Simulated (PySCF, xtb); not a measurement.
1-fluoro-1-methoxycyclopropane (C4H7FO), SMILES COC1(F)CC1.

GFN2-xTB in xtb at its own geometry gives an orbital gap of 9.20 eV and a dipole moment of 2.21 D.

Geometry optimised at B3LYP-D3(BJ)/def2-SVP. Other conformers were not sampled.

Q: What does PBE/def2-TZVP (PySCF) give? (An estimate is asked for; the answer gives what the named calculation found.)

A: gap 6.88 eV (levels -6.25 and 0.64 eV), dipole 1.55 D.
